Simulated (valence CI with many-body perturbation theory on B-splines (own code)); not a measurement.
Bk¹⁶⁺: electric-dipole lines

Calculated by valence CI with perturbative core correlation (CI+MBPT): three valence electrons over a frozen Dirac-Fock core [Xe] 4f14 5d10, radial functions for each j: 7 s, 7 p, 7 d, 7 f, 4 g, 2 h, with the one-electron correlation potential Σ1, the two-electron term Σ2, the three-electron term Σ3, Breit, model QED; selected CI, second order for the rest, scaled by the run's own slope (own B-spline code, finite nucleus).

No measured spectrum was set against this ion. As an estimate, terms of the open shell hold to a few per cent of their energy, and close levels can change places; configurations with another count of f electrons can be misplaced by thousands of cm⁻¹. The lowest computed level is not the ground level that NIST lists (2F°5/2, for many ions itself from theory).

Lines 1 to 50 of 547 in falling wavelength, among levels below 789050 cm⁻¹, chosen from the strongest by gf and those to the six lowest levels. Wavelengths and rates use the calculated energies, so an error of 5000 cm⁻¹ moves a line at 504.4 Å by 2.5 % and its rate by three times that or more. Electric multipoles are in the length gauge, E1 and E2 with the static RPA response of the core. Weak lines are less certain than strong ones. Lines between different terms over intervals too small for the method are left out, as are lines whose strength nearly cancels. Where a level lies close to another of its J and parity, the split of strength between their lines is uncertain. The highest levels of a list are the least certain.

Levels are named by their leading jj configuration (3d3/2^4 stands for four electrons in 3d with j = 3/2), which in mixed levels can hold well under half, so a name can repeat and another be missing. Letters in brackets count levels of one name in rising energy.

| λ vac (Å) | Upper | Lower | A (s⁻¹) | S (a.u.) |
| --- | --- | --- | --- | --- |
| 504.4 | (5f5/2 6s 6p1/2) J=7/2 | (5f7/2 6s^2) J=7/2 | 2.52e+07 | 1.28e-02 |
| 503.5 | (5f5/2 5f7/2 6p3/2) J=11/2 [a] | (5f7/2 6s 6p3/2) J=9/2 [b] | 3.72e+08 | 2.81e-01 |
| 502.9 | (5f5/2^2 6p1/2) J=9/2 | (5f5/2 5f7/2 6s) J=9/2 [a] | 3.41e+08 | 2.14e-01 |
| 493.8 | (6s 6p1/2 6p3/2) J=3/2 [a] | (6s^2 6p3/2) J=3/2 | 3.19e+08 | 7.59e-02 |
| 493.3 | (5f5/2 6s 6p1/2) J=5/2 [b] | (5f7/2 6s^2) J=7/2 | 6.58e+07 | 2.34e-02 |
| 492.6 | (5f5/2 6s 6p1/2) J=5/2 [a] | (5f5/2 6s^2) J=5/2 | 1.97e+08 | 6.97e-02 |
| 486.1 | (5f5/2 5f7/2 6p3/2) J=9/2 [b] | (5f7/2 6s 6p3/2) J=9/2 [b] | 3.53e+08 | 2.00e-01 |
| 485.9 | (5f5/2^2 6s) J=9/2 | (5f7/2 6s^2) J=7/2 | 1.22e+08 | 6.90e-02 |
| 482.0 | (5f7/2 6s 6p1/2) J=7/2 [a] | (5f7/2 6s^2) J=7/2 | 2.85e+08 | 1.26e-01 |
| 478.4 | (6s 6p1/2 6d3/2) J=5/2 | (6s^2 6d3/2) J=3/2 | 1.11e+09 | 3.61e-01 |
| 476.4 | (5f5/2 6p1/2 6p3/2) J=7/2 [b] | (5f5/2 6s 6p3/2) J=7/2 [b] | 5.26e+08 | 2.25e-01 |
| 476.1 | (5f5/2 6p1/2 6p3/2) J=9/2 | (5f5/2 6s 6p3/2) J=7/2 [b] | 1.36e+09 | 7.26e-01 |
| 474.1 | (5f5/2 6s 6p3/2) J=5/2 [a] | (6s^2 6p3/2) J=3/2 | 3.11e+08 | 9.81e-02 |
| 473.5 | (5f5/2 5f7/2^2) J=5/2 [a] | (5f7/2^2 6s) J=3/2 | 6.53e+08 | 2.05e-01 |
| 472.5 | (5f5/2 5f7/2 6p1/2) J=3/2 [b] | (5f5/2 5f7/2 6s) J=1/2 | 9.20e+08 | 1.92e-01 |
| 471.0 | (5f5/2 5f7/2 6p1/2) J=9/2 [a] | (5f5/2 5f7/2 6s) J=7/2 [b] | 6.08e+08 | 3.14e-01 |
| 467.0 | (5f5/2 6p1/2 6p3/2) J=7/2 [a] | (5f7/2 6s 6p3/2) J=5/2 [a] | 5.13e+08 | 2.06e-01 |
| 466.7 | (5f5/2 5f7/2 6p1/2) J=3/2 [a] | (5f5/2 5f7/2 6s) J=5/2 [b] | 1.39e+09 | 2.79e-01 |
| 465.6 | (5f5/2 5f7/2 6p3/2) J=9/2 [c] | (5f7/2 6s 6p3/2) J=7/2 [b] | 8.31e+08 | 4.14e-01 |
| 462.9 | (5f7/2 6s 6p1/2) J=9/2 | (5f7/2 6s^2) J=7/2 | 1.14e+09 | 5.57e-01 |
| 462.6 | (5f5/2 5f7/2 6p1/2) J=7/2 [a] | (5f5/2 5f7/2 6s) J=5/2 [a] | 7.97e+08 | 3.11e-01 |
| 462.4 | (5f5/2 5f7/2 6p3/2) J=11/2 [c] | (5f7/2 6s 6p3/2) J=9/2 [b] | 5.96e+08 | 3.49e-01 |
| 461.7 | (5f5/2 5f7/2 6p3/2) J=7/2 [b] | (5f7/2 6s 6p3/2) J=7/2 [b] | 7.05e+08 | 2.74e-01 |
| 461.1 | (5f5/2 6s 6p1/2) J=7/2 | (5f5/2 6s^2) J=5/2 | 1.43e+09 | 5.54e-01 |
| 460.6 | (5f5/2 6s 6p3/2) J=3/2 [a] | (6s^2 6p3/2) J=3/2 | 5.54e+07 | 1.07e-02 |
| 459.4 | (5f7/2^2 6p1/2) J=7/2 [a] | (5f7/2^2 6s) J=7/2 | 5.89e+08 | 2.26e-01 |
| 459.2 | (5f5/2 6s 6p1/2) J=3/2 | (5f5/2 6s^2) J=5/2 | 1.45e+09 | 2.77e-01 |
| 459.1 | (5f5/2 5f7/2^2) J=3/2 [a] | (5f7/2^2 6s) J=5/2 | 1.36e+09 | 2.60e-01 |
| 459.1 | (5f5/2^2 5f7/2) J=13/2 | (5f5/2 5f7/2 6s) J=11/2 [b] | 5.40e+08 | 3.61e-01 |
| 459.0 | (5f5/2 5f7/2^2) J=13/2 [a] | (5f7/2^2 6s) J=11/2 | 1.02e+09 | 6.79e-01 |
| 455.5 | (5f5/2 5f7/2 6p1/2) J=5/2 [a] | (5f5/2 5f7/2 6s) J=5/2 [a] | 1.04e+09 | 2.92e-01 |
| 455.4 | (5f5/2^2 6s) J=7/2 | (5f5/2 6s^2) J=5/2 | 4.00e+08 | 1.49e-01 |
| 454.2 | (5f5/2 5f7/2 6p1/2) J=7/2 [a] | (5f5/2 5f7/2 6s) J=9/2 [b] | 6.50e+08 | 2.41e-01 |
| 454.1 | (5f5/2 5f7/2 6p1/2) J=11/2 [b] | (5f5/2 5f7/2 6s) J=11/2 [b] | 1.42e+09 | 7.87e-01 |
| 454.0 | (5f5/2 5f7/2 6p1/2) J=11/2 [a] | (5f5/2 5f7/2 6s) J=9/2 [a] | 1.13e+09 | 6.24e-01 |
| 453.0 | (5f5/2 5f7/2^2) J=9/2 [a] | (5f7/2^2 6s) J=7/2 | 1.34e+09 | 6.14e-01 |
| 452.6 | (5f5/2 5f7/2^2) J=13/2 [a] | (5f5/2 5f7/2 6s) J=13/2 | 7.13e+08 | 4.57e-01 |
| 452.0 | (5f7/2 6p1/2 6p3/2) J=3/2 | (5f7/2 6s 6p3/2) J=5/2 [b] | 1.54e+09 | 2.80e-01 |
| 451.8 | (5f5/2 6s 6p1/2) J=5/2 [b] | (5f5/2 6s^2) J=5/2 | 2.13e+09 | 5.81e-01 |
| 451.2 | (5f5/2^2 6p1/2) J=3/2 | (5f5/2^2 6s) J=5/2 | 1.82e+09 | 3.30e-01 |
| 450.5 | (5f5/2^2 6p1/2) J=9/2 | (5f5/2^2 6s) J=9/2 | 1.84e+09 | 8.31e-01 |
| 450.2 | (5f7/2^2 6p1/2) J=11/2 | (5f7/2^2 6s) J=11/2 | 1.55e+09 | 8.37e-01 |
| 450.2 | (5f5/2 5f7/2^2) J=5/2 [a] | (5f7/2^2 6s) J=5/2 | 1.02e+09 | 2.76e-01 |
| 450.0 | (6s 6p1/2 6p3/2) J=5/2 | (6s^2 6p3/2) J=3/2 | 1.66e+09 | 4.49e-01 |
| 449.9 | (5f5/2 5f7/2 6p1/2) J=5/2 [b] | (5f5/2 5f7/2 6s) J=3/2 [b] | 6.96e+08 | 1.88e-01 |
| 448.3 | (5f7/2^2 6p3/2) J=11/2 [a] | (5f7/2 6s 6p3/2) J=9/2 [b] | 5.16e+08 | 2.76e-01 |
| 447.4 | (5f5/2 5f7/2 6p1/2) J=9/2 [a] | (5f5/2 5f7/2 6s) J=9/2 [a] | 9.35e+08 | 4.13e-01 |
| 447.4 | (5f5/2 6p1/2 6p3/2) J=5/2 [b] | (5f7/2 6s 6p3/2) J=5/2 [a] | 6.57e+08 | 1.74e-01 |
| 447.3 | (5f5/2 5f7/2 6p1/2) J=13/2 | (5f5/2 5f7/2 6s) J=11/2 [b] | 2.18e+09 | 1.35e+00 |
| 447.1 | (5f7/2 6s 6p1/2) J=7/2 [b] | (5f7/2 6s^2) J=7/2 | 1.73e+09 | 6.12e-01 |

Time and hardware: the run behind this took 2.3 min on one thread of Intel Xeon at 2.3 GHz. The host was shared with other jobs.
